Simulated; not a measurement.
Results of a calculation; reference values are marked as such.
Species: Cn I. Configuration: [Rn] 5f14 6d10 7s2 (a chosen configuration; the ground configuration is not known).

Level of theory: non-relativistic Kohn-Sham, exchange-only LDA, spin-polarised, spherical densities, point nucleus; relativity is left out, which matters for an element this heavy (a radial shooting solver on a logarithmic mesh with Libxc functionals).

Energy parts (Ry):
total: -81836.3903
kinetic: 81836.3902
electron-nucleus: -194049.4869
Hartree: 31527.7900
exchange: -1151.0836

Orbitals (lengths in bohr, moments of r in powers of bohr; r(90%) holds 90 % of the orbital's charge):
| orbital | occ. | eigenvalue (Ry) | <r^4> | r(90%) |
|---|---|---|---|---|
| 1s | 2 | -11102.76 | 1.484e-07 | 0.0240 |
| 2s | 2 | -2004.553 | 0.00002250 | 0.0857 |
| 2p | 6 | -1952.280 | 0.00001378 | 0.0759 |
| 3s | 2 | -539.8133 | 0.0006810 | 0.200 |
| 3p | 6 | -513.0186 | 0.0005790 | 0.192 |
| 3d | 10 | -462.7547 | 0.0003548 | 0.171 |
| 4s | 2 | -151.9303 | 0.01147 | 0.402 |
| 4p | 6 | -138.7021 | 0.01132 | 0.402 |
| 4d | 10 | -113.7715 | 0.01067 | 0.398 |
| 4f | 14 | -78.59860 | 0.008543 | 0.378 |
| 5s | 2 | -36.81516 | 0.1621 | 0.777 |
| 5p | 6 | -31.02001 | 0.1817 | 0.801 |
| 5d | 10 | -20.46585 | 0.2374 | 0.859 |
| 5f | 14 | -6.94478 | 0.4686 | 1.02 |
| 6s | 2 | -5.69502 | 3.213 | 1.64 |
| 6p | 6 | -3.77797 | 4.681 | 1.80 |
| 6d | 10 | -0.82246 | 18.68 | 2.53 |
| 7s | 2 | -0.30653 | 307.2 | 5.15 |

The highest occupied level is 7s at -4.171 eV. The density falls to 0.001 e/bohr^3 at r = 4.78 bohr.

Run time: the calculation behind this took 0.24 s (wall time) on one thread (processor not recorded).
